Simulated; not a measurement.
Task: Calculated with a radial shooting solver on a logarithmic mesh with Libxc functionals: Dirac Kohn-Sham, PBEsol, spin-unpolarised, spherical densities, finite nucleus; open shells are shared between the two j in proportion to 2j + 1; Fermi nuclear charge, rms radius of each element as measured or else 0.836 A^(1/3) + 0.57 fm. Each species is in its NIST ground configuration. Rank Lu2+, Lr2+, Sc2+ by Delta-SCF ionisation energy (eV), largest first.

Result: Sc2+ 24.817, Lr2+ 21.718, Lu2+ 20.920.

Timing: 6 timed runs behind this took 0.06 to 0.23 s of wall time each (median 0.17 s), on one thread (processor not recorded).
